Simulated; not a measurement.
`C=C(F)BC`. Total charge 0; spin multiplicity 1. The geometry is a stationary point of PBE0-D4/def2-TZVP. It is one conformer, not always the lowest.

```xyz
11

C     1.271    0.994   -0.741
C     1.185    0.016    0.159
F     2.336   -0.410    0.730
B    -0.114   -0.690    0.622
C    -1.527   -0.331    0.085
H     0.373    1.360   -1.218
H     2.222    1.439   -1.015
H     0.000   -1.557    1.441
H    -1.998   -1.232   -0.327
H    -2.168   -0.048    0.929
H    -1.579    0.459   -0.665
```

What is the dipole moment at r2SCAN/def2-TZVPP? (An estimate is asked.)

Computed: 1.96 D, with components (-1.35, 0.94, -1.07) D in this frame, pointing from negative to positive charge.

And with PBE, B3LYP, ωB97M-V? (Estimate.)

The program gave: PBE 1.89 D, B3LYP 1.99 D, ωB97M-V 2.01 D.

Give the Mulliken charges with r2SCAN, B3LYP, ωB97M-V in def2-TZVPP. (Best estimate.)

Computed: 
```tsv
atom	r2SCAN	B3LYP	ωB97M-V
C1	-0.15	-0.19	-0.17
C2	0.17	0.20	0.17
F3	-0.21	-0.22	-0.21
B4	0.03	-0.04	-0.09
C5	-0.22	-0.29	-0.33
H6	0.09	0.11	0.10
H7	0.10	0.12	0.12
H8	0.00	0.03	0.08
H9	0.07	0.10	0.12
H10	0.07	0.10	0.12
H11	0.05	0.08	0.09
```

B3LYP here is the variant with VWN-RPA as its local correlation; programs differ in this.

Wall times of runs on this molecule (11 atoms): PBE0-D4/def2-TZVPP single point, 1.1 s; B97M-V/def2-TZVPP single point, 3 s; wB97M-V/def2-TZVPP single point, 3.9 s; PBE0-D4/def2-TZVP relaxation, 9 s; PBE0-D4/def2-TZVP vibrational analysis, 59 s. They ran on 4 threads of Intel Xeon 6975P-C. The hosts were shared with other jobs. The program was a development build.
